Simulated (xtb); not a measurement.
Cl₄F₂Ga₂, singlet, geometry from GFN2-xTB (such geometries of metal compounds can be far from the true shape); GFN2-xTB (xtb).

The xtb input:
```
$ xtb mol.xyz --gfn 2 --hess --json

# file mol.xyz
8

Ga     1.61342749     0.00143415     0.00081136
Ga    -1.61342749    -0.00143415    -0.00081136
F     -0.00110633     1.24695478    -0.00411769
Cl     2.33949676     0.00845802     1.93276290
Cl     2.34145082    -0.00429719    -1.93040894
F      0.00110633    -1.24695478     0.00411769
Cl    -2.34145082     0.00429719     1.93040894
Cl    -2.33949676    -0.00845802    -1.93276290
```

### Question
What does xtb print? Leave out banner, timings and long lists.

### Answer

```
   ID    Z sym.   atoms
    1   31 Ga     1, 2
    2    9 F      3, 6
    3   17 Cl     4, 5, 7, 8

           -------------------------------------------------
          |                Calculation Setup                |
           -------------------------------------------------

molecular fragmentation (1/2 indicates fragments):
11111112
# atoms in fragment 1/2:     7     1
 fragment masses (1/2) :      283.80       35.45
CMA distance (Bohr)    :   6.451
constraining FC (au)   :  0.0500

           -------------------------------------------------
          |                 G F N 2 - x T B                 |
           -------------------------------------------------

          ...................................................
          :                      SETUP                      :
          :.................................................:
          :  # basis functions                  68          :
          :  # atomic orbitals                  62          :
          :  # shells                           22          :
          :  # electrons                        48          :
          :  max. iterations                   250          :
          :  Hamiltonian                  GFN2-xTB          :
          :  restarted?                      false          :
          :  GBSA solvation                  false          :
          :  PC potential                    false          :
          :  electronic temp.          300.0000000     K    :
          :  accuracy                    1.0000000          :
          :  -> integral cutoff          0.2500000E+02      :
          :  -> integral neglect         0.1000000E-07      :
          :  -> SCF convergence          0.1000000E-05 Eh   :
          :  -> wf. convergence          0.1000000E-03 e    :
          :  Broyden damping             0.4000000          :
          :  net charge                          0          :
          :  unpaired electrons                  0          :
          ...................................................

 iter      E             dE          RMSdq      gap      omega  full diag
   1    -30.4304367 -0.304304E+02  0.245E+01    5.27       0.0  T
   2    -30.5014358 -0.709991E-01  0.161E+01    4.76       1.0  T
   3    -30.5011535  0.282328E-03  0.142E+00    5.03       1.0  T
   4    -30.5042571 -0.310361E-02  0.134E+00    4.84       1.0  T
   5    -30.5044700 -0.212905E-03  0.677E-01    4.89       1.0  T
   6    -30.5044540  0.159886E-04  0.192E-01    4.86       1.0  T
   7    -30.5045218 -0.678155E-04  0.643E-02    4.88       1.0  T
   8    -30.5045235 -0.168093E-05  0.654E-02    4.87       1.0  T
   9    -30.5045294 -0.587172E-05  0.142E-02    4.87       2.5  T
  10    -30.5045294 -0.754682E-07  0.547E-03    4.87       6.5  T
  11    -30.5045294 -0.234095E-08  0.220E-03    4.87      16.0  T
  12    -30.5045294 -0.383114E-08  0.161E-04    4.87     220.2  T
  13    -30.5045294 -0.336442E-10  0.426E-05    4.87     830.2  T

   *** convergence criteria satisfied after 13 iterations ***

         :::::::::::::::::::::::::::::::::::::::::::::::::::::
         ::                     SUMMARY                     ::
         :::::::::::::::::::::::::::::::::::::::::::::::::::::
         :: total energy             -30.484037826165 Eh    ::
         :: gradient norm              0.000014048265 Eh/a0 ::
         :: HOMO-LUMO gap              4.871414886272 eV    ::
         ::.................................................::
         :: SCC energy               -30.504506016355 Eh    ::
         :: -> isotropic ES            0.062220249794 Eh    ::
         :: -> anisotropic ES         -0.007643092729 Eh    ::
         :: -> anisotropic XC         -0.000274858666 Eh    ::
         :: -> dispersion             -0.010561138181 Eh    ::
         :: repulsion energy           0.020468190190 Eh    ::
         :: add. restraining           0.000000000000 Eh    ::
         :: total charge              -0.000000000000 e     ::
[...]

          ...................................................
          :                      SETUP                      :
          :.................................................:
          :  # frequencies                          18      :
          :  # imaginary freq.                       0      :
          :  linear?                             false      :
          :  only rotor calc.                    false      :
          :  symmetry                              d2h      :
          :  rotational number                       4      :
          :  scaling factor                  1.0000000      :
          :  rotor cutoff                   50.0000000 cm⁻¹ :
          :  imag. cutoff                  -20.0000000 cm⁻¹ :
          :.................................................:

    mode    ω/cm⁻¹     T·S(HO)/kcal·mol⁻¹    T·S(FR)/kcal·mol⁻¹   T·S(vib)
   ------------------------------------------------------------------------
       1     22.67    -1.90393 (  4.05%)    -1.29074 ( 95.95%)    -1.31558
       2     25.56    -1.83291 (  6.39%)    -1.25521 ( 93.61%)    -1.29212
       3     67.98    -1.25551 ( 77.36%)    -0.96548 ( 22.64%)    -1.18985
       4     74.15    -1.20455 ( 82.87%)    -0.93976 ( 17.13%)    -1.15918
       5     80.69    -1.15505 ( 87.15%)    -0.91472 ( 12.85%)    -1.12417
       6     92.93    -1.07254 ( 92.27%)    -0.87287 (  7.73%)    -1.05711
       7     93.07    -1.07169 ( 92.31%)    -0.87244 (  7.69%)    -1.05637
       8     96.21    -1.05236 ( 93.20%)    -0.86261 (  6.80%)    -1.03946
       9    139.35    -0.83864 ( 98.37%)    -0.75289 (  1.63%)    -0.83724
      10    146.60    -0.80973 ( 98.67%)    -0.73785 (  1.33%)    -0.80877
      11    194.55    -0.65116 ( 99.57%)    -0.65403 (  0.43%)    -0.65118
      12    235.06    -0.54858 ( 99.80%)    -0.59800 (  0.20%)    -0.54868
      13    282.40    -0.45292 ( 99.90%)    -0.54365 (  0.10%)    -0.45301
      14    294.97    -0.43092 ( 99.92%)    -0.53075 (  0.08%)    -0.43100
   ------------------------------------------------------------------------

   temp. (K)  partition function   enthalpy   heat capacity  entropy
                                   cal/mol     cal/K/mol   cal/K/mol   J/K/mol
 298.15  VIB  0.215E+07             6848.861     29.878     47.530
         ROT  0.655E+06              888.752      2.981     29.596
         INT  0.141E+13             7737.613     32.858     77.125
         TR   0.552E+28             1481.254      4.968     43.159
         TOT                        9218.8673    37.8266   120.2837   503.2670

       T/K    H(0)-H(T)+PV         H(T)/Eh          T*S/Eh         G(T)/Eh
   ------------------------------------------------------------------------
    298.15    0.146912E-01    0.224664E-01    0.571507E-01   -0.346843E-01
   ------------------------------------------------------------------------

         :::::::::::::::::::::::::::::::::::::::::::::::::::::
         ::                  THERMODYNAMIC                  ::
         :::::::::::::::::::::::::::::::::::::::::::::::::::::
         :: total free energy         -30.518722103220 Eh   ::
         ::.................................................::
         :: total energy              -30.484037826166 Eh   ::
         :: zero point energy           0.007775188654 Eh   ::
         :: G(RRHO) w/o ZPVE           -0.042459465708 Eh   ::
         :: G(RRHO) contrib.           -0.034684277054 Eh   ::
         :::::::::::::::::::::::::::::::::::::::::::::::::::::

           -------------------------------------------------
          | TOTAL ENERGY              -30.484037826166 Eh   |
          | TOTAL ENTHALPY            -30.461571437260 Eh   |
          | TOTAL FREE ENERGY         -30.518722103220 Eh   |
          | GRADIENT NORM               0.000014118474 Eh/α |
          | HOMO-LUMO GAP               4.871417314195 eV   |
           -------------------------------------------------

normal termination of xtb
```
